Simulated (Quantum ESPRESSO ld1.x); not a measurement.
K XII, configuration [He] 2s2 2p4.

Method: non-relativistic Kohn-Sham, BLYP, spin-unpolarised, spherical densities, point nucleus; computed with ld1.x of Quantum ESPRESSO 7.5.

Energy parts (eV):
| part | energy |
|---|---|
| total | -14476.7 |
| kinetic | 14468.3 |
| electron-nucleus | -31439.3 |
| Hartree | 3144.4 |
| exchange-correlation | -650.1 |

Orbitals (lengths in bohr, moments of r in powers of bohr):
orbital,occ.,eigenvalue (eV),<r^4>,<r>
1s,2,-3885.44,0.0002019,0.08136
2s,2,-664.816,0.04423,0.3696
2p,4,-604.149,0.03326,0.3254

The highest occupied level is 2p at -604.15 eV. The density falls to 0.001 e/bohr^3 at r = 1.15 bohr. For comparison, the ionisation energy in NIST's Atomic Spectra Database is 631 eV (semi-empirical). In exact Kohn-Sham theory the highest level is minus the ionisation energy, but local and semilocal functionals leave it too shallow, through self-interaction and a potential that decays too fast; potentials with the right tail come closer. Virial ratio -V/T = 2.00058.

Beside tabulated values, note that spin-unpolarised runs miss the spin-polarisation part of the exchange energy of open shells.

The run behind this took 1.2 s (wall time) on one thread (processor not recorded).
